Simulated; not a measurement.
Pa LXVI, 26 electrons, occupied as [Ar] 3d8.

Method: Dirac Kohn-Sham, PBE, spin-unpolarised, spherical densities, finite nucleus; open shells fill j = l - 1/2 first; Fermi nuclear charge, rms radius 5.6995 fm; computed with a radial shooting solver on a logarithmic mesh with Libxc functionals.

Energy parts (eV):
| part | energy |
|---|---|
| total | -632827.03 |
| kinetic | 788123.08 |
| electron-nucleus | -1501241.19 |
| Hartree | 88458.97 |
| exchange-correlation | -8167.90 |

Orbitals (lengths in bohr, moments of r in powers of bohr; <r^-3> diverges for s and p1/2; r(90%) holds 90 % of the orbital's charge):
| orbital | occ. | eigenvalue (eV) | <r^4> | r(90%) | <r^-3> | <1/r> |
|---|---|---|---|---|---|---|
| 1s1/2 | 2 | -117085.4 | 2.078e-07 | 0.0257 | - | 120.1 |
| 2s1/2 | 2 | -25293.32 | 0.00002789 | 0.0905 | - | 30.42 |
| 2p1/2 | 2 | -24587.28 | 0.00001593 | 0.0784 | - | 30.38 |
| 2p3/2 | 4 | -20933.89 | 0.00002937 | 0.0916 | 34260 | 22.59 |
| 3s1/2 | 2 | -9291.330 | 0.0008859 | 0.214 | - | 11.44 |
| 3p1/2 | 2 | -8985.987 | 0.0007397 | 0.205 | - | 11.35 |
| 3p3/2 | 4 | -8087.261 | 0.001117 | 0.227 | 9145 | 9.281 |
| 3d3/2 | 4 | -7626.634 | 0.0006766 | 0.202 | 1638 | 9.150 |
| 3d5/2 | 4 | -7437.532 | 0.0007612 | 0.208 | 1272 | 8.728 |

The highest occupied level is 3d5/2 at -7437.5 eV. Summed over all electrons, <r^2> = 0.3944 bohr^2, which gives a Langevin (diamagnetic) susceptibility term of -0.312 x 10^-6 cm^3/mol. The density falls to 0.001 e/bohr^3 at r = 0.51 bohr. For comparison, the ionisation energy in NIST's Atomic Spectra Database is 7510 eV (theoretical). In exact Kohn-Sham theory the highest level is minus the ionisation energy, but local and semilocal functionals leave it too shallow, through self-interaction and a potential that decays too fast; potentials with the right tail come closer. The electron density at the nucleus is 5.671e+06 e/bohr^3.

Beside tabulated values, note that spin-unpolarised runs miss the spin-polarisation part of the exchange energy of open shells.

Cost: the calculation behind this needed 0.07 s of wall time on one thread (processor not recorded).
